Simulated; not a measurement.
Complexes of Pt with 8 d electrons: binding per atom (eV) at several levels, gas phase, relaxed structures. Core potentials for I, Pt in the def2 sets, no spin–orbit coupling. Binding counts from free atoms in the multiplicity of their measured ground term, without zero-point energy. Singlets are spin-restricted. Names give formal oxidation states. The structures are stationary points that may keep the symmetry of their start.

```
                           species    state            geometry  PBE-D4/def2-SVP  PBE-D4/def2-TZVP  r2SCAN-D4/def2-TZVP  PBE0-D4/def2-SVP  PBE0-D4/def2-TZVP
       trans-PtH2(AsH3)2 (As2PtH8)  singlet  r2SCAN-D4/def2-SVP             2.56              2.59                 2.61              2.51               2.54
 trans-PtMe(PMe3)2Cl (C7H21ClP2Pt)  singlet    PBE0-D4/def2-SVP             3.92              3.92                 3.87              3.87               3.87
      Pt(allyl)Cl(PH3) (C3H8ClPPt)  singlet   B3LYP-D4/def2-SVP             3.84              3.85                 3.79              3.76               3.77
trans-Pt(CN)2(AsH3)2 (C2H6As2N2Pt)  singlet  r2SCAN-D4/def2-SVP             3.75              3.77                 3.65              3.61               3.63
    cis-Pt(CN)2(PF3)2 (P2PtC2N2F6)  singlet     PBE-D4/def2-SVP             4.74              4.82                 4.59              4.42               4.53
  trans-PtI2(PMe2H)2 (C4H14I2P2Pt)  singlet  r2SCAN-D4/def2-SVP             3.67              3.68                 3.64              3.62               3.64
           Pt(dmpe)Me2 (C8H22P2Pt)  singlet     PBE-D4/def2-SVP             4.00              3.99                 3.94              3.95               3.94
```

**Question.** Estimate the rows for Pt(nbd)Cl2 (C7H8Cl2Pt) (singlet, PBE-D4/def2-SVP geometry); cis-PtH2(AsH3)2 (As2PtH8) (singlet, PBE0-D4/def2-SVP geometry); trans-PtH2(PMe2H)2 (C4H16P2Pt) (singlet, PBE0-D4/def2-SVP geometry).

**Answer.** 
```csv
species,state,geometry,PBE-D4/def2-SVP,PBE-D4/def2-TZVP,r2SCAN-D4/def2-TZVP,PBE0-D4/def2-SVP,PBE0-D4/def2-TZVP
Pt(nbd)Cl2 (C7H8Cl2Pt),singlet,PBE-D4/def2-SVP,4.66,4.62,4.50,4.56,4.51
cis-PtH2(AsH3)2 (As2PtH8),singlet,PBE0-D4/def2-SVP,2.60,2.63,2.64,2.55,2.58
trans-PtH2(PMe2H)2 (C4H16P2Pt),singlet,PBE0-D4/def2-SVP,3.66,3.67,3.64,3.61,3.63
```

Timing: 120 timed runs behind this (inputs of 11 to 33 atoms) took 1.6 s to 2.4 min of wall time each (median 14 s), on 4 to 6 threads of various Arm Neoverse and Intel Xeon processors. Among them: PBE-D4/def2-SVP single point (16 runs, 11 to 33 atoms), 1.6 to 27 s each; r2SCAN-D4/def2-SVP relaxation (3 runs, 11 to 23 atoms), 13 to 28 s each; PBE0-D4/def2-TZVP single point (26 runs, 11 to 33 atoms), 3.6 s to 2.4 min each; PBE0-D4/def2-SVP relaxation (3 runs, 11 to 32 atoms), 15 to 61 s each. Each time covers all that its run computed. The hosts were shared with other jobs. The program was a development build.
